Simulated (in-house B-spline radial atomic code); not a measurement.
# Ionising Lr VII (Lr6+) with different functionals

Computed with an all-electron radial atomic-structure program (B-spline basis): scalar-relativistic (spin-free X2C) Hamiltonian, Fermi nucleus of rms radius 5.94651 fm, spin-polarised at highest spin, spherical fractional occupations for the functionals, and exact exchange of hybrids averaged over the configuration. The ionisation energy is the difference of two self-consistent energies, [Rn] 5f11 → [Rn] 5f10, without Breit or QED terms; ε is the level of the shell that loses the electron (its least bound occupied spin orbital). There is no spin-orbit coupling in this Hamiltonian.

| method | rung | ΔSCF (eV) | -ε(5f) (eV) |
| --- | --- | --- | --- |
| PBE0 | global hybrid | 102.31 | 95.39 |
| B3LYP | global hybrid | 102.31 | 94.74 |
| TPSSh | global hybrid | 102.37 | 93.51 |
| BHandHLYP | global hybrid | 101.63 | 97.99 |
| r2SCAN0 | global hybrid | 102.18 | 95.33 |
| B97-1 | global hybrid | 102.36 | 94.91 |
| HSE06 | range-separated hybrid | 102.25 | 94.92 |
| wB97X | range-separated hybrid | 102.17 | 97.72 |
| CAM-B3LYP | range-separated hybrid | 102.21 | 96.69 |
| LC-wPBE | range-separated hybrid | 102.44 | 97.84 |

(1) Among the functionals, which spreads more, the ΔSCF values or the orbital energies?

(2) How do they compare with the NIST value?

Results:

(1) The orbital energies: ΔSCF values span about 0.81 eV and the orbital energies 4.48 eV; here energy differences depend much less on the functional than eigenvalues do.

(2) NIST lists 96 eV ± 2 (tabulated theory, ground level to ground level). Errors run from +5.63 to +6.44 eV. The correlated functionals all miss on the same side by more than they spread, so the cause is common to them (spin-orbit coupling, Breit-QED terms, multiplet and fine-structure energies, or a listed next ion that isn't the cheapest removal here) and closeness doesn't rank the functionals.

Time and hardware: 10 timed runs behind this took 0.74 to 5 s of wall time each (median 1.1 s), on one thread (processor not recorded).
